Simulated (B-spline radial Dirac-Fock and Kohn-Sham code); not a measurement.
**Magnetic form factor of the 5d shell of Hs³⁹⁺**

System: hassium as Hs³⁹⁺, [Xe] 4f14 5d1 (predicted ground configuration).

Model: relativistic Hartree-Fock (Dirac-Fock) wave functions, averaged over the configuration. Program: a radial finite-basis atomic code. ⟨j_K⟩ is the integral of the 5d radial density with the spherical Bessel function j_K(4πsr), s = sin θ/λ.

```csv
s (Å⁻¹),⟨j0⟩,⟨j2⟩,⟨j4⟩
0,1.0000,0.0000,0.0000
0.05,0.9938,0.0025,0.0000
0.1,0.9754,0.0098,0.0000
0.15,0.9453,0.0217,0.0002
0.2,0.9045,0.0375,0.0005
0.25,0.8542,0.0567,0.0012
0.3,0.7958,0.0784,0.0024
0.35,0.7310,0.1017,0.0042
0.4,0.6616,0.1257,0.0069
0.45,0.5894,0.1494,0.0105
0.5,0.5161,0.1719,0.0152
0.6,0.3733,0.2100,0.0277
0.7,0.2450,0.2351,0.0443
0.8,0.1393,0.2443,0.0636
0.9,0.0604,0.2376,0.0840
1,0.0087,0.2170,0.1033
1.1,-0.0186,0.1863,0.1195
1.2,-0.0260,0.1498,0.1308
1.4,-0.0046,0.0760,0.1353
1.6,0.0316,0.0211,0.1173
```

Radial moments of the shell: ⟨r²⟩ = 0.3374, ⟨r⁴⟩ = 0.1568, ⟨r⁶⟩ = 0.09110 in powers of bohr.

Values without a named source are computed, but for edge energies of neutral atoms, which are taken from tables.
